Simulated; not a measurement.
Results of a calculation; reference values are marked as such.
Minus the highest occupied eigenvalue as an estimate of the ionisation energy, Ru40+ to Ru43+. The LB94 potential has the -1/r tail that LDA and GGA lack but no energy functional. Code: a radial shooting solver on a logarithmic mesh with Libxc functionals. Model: Dirac Kohn-Sham, LB94 model potential, spin-unpolarised, spherical densities, finite nucleus; Fermi nuclear charge, rms radius 4.4809 fm.

species  configuration   HOMO  -e(HOMO) (eV)  <r> (bohr)  IE, NIST (eV)       kind
Ru40+         [He] 2s2  2s1/2         6130.3       0.136           6137  semi-emp.
Ru41+         [He] 2s1  2s1/2         6298.4       0.135         6311.7     theory
Ru42+             [He]  1s1/2          26183      0.0332        26229.9     theory
Ru43+              1s1  1s1/2          26861      0.0330        27033.6     theory

Reference values: NIST Atomic Spectra Database (exp. = measured, semi-emp. = semi-empirical, theory = theoretical value adopted there). Spin polarisation and multiplet splitting are left out.

Beside tabulated values, note that spin-unpolarised runs miss the spin-polarisation part of the exchange energy of open shells.

Timing: 4 timed runs behind this took 0.01 to 0.04 s of wall time each, on one thread (processor not recorded).
